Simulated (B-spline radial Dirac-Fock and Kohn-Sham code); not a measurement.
## Auger decay of the M3 hole in Db⁵⁺

System: the Db⁵⁺ ion, [Rn] 5f14 (predicted ground configuration).

Method: independent-particle rates on relativistic LDA orbitals of the hole state (multipoles up to L = 3, Coulomb Auger matrix elements, transition energies from Dirac-Fock). Computed with an atomic code on a B-spline grid. Kinetic energies are configuration averages from the vacuum level; the two-hole energies are estimated from single-hole states.

```
transition  kinetic energy (eV)  width (meV)  share (%)
   M3-M5N6                167.8         3240       24.7
   M3-M5N7                195.1         3880       29.6
   M3-M5O1                371.1          380        2.9
   M3-M5O2                466.8          432        3.3
   M3-M5O3                603.4          354        2.7
   M3-M5O6                930.4          260        2.0
   M3-M5O7                934.4          293        2.2
   M3-N3N5               3253.8          294        2.2
   M3-N3N7               3726.4          266        2.0
   M3-N6N7               4605.0          287        2.2
```

Coster-Kronig rates are the weakest part of this model and often come out 1.5 to 2.5 times too large. The listed channels hold 74 % of the non-radiative rate. Summed by principal shells, of 13.1 eV in all: MMN 54.3 %, MMO 18.6 %, MNN 18.2 %, MNO 5.8 %, MMP 2.0 %, MNP 0.5 %.
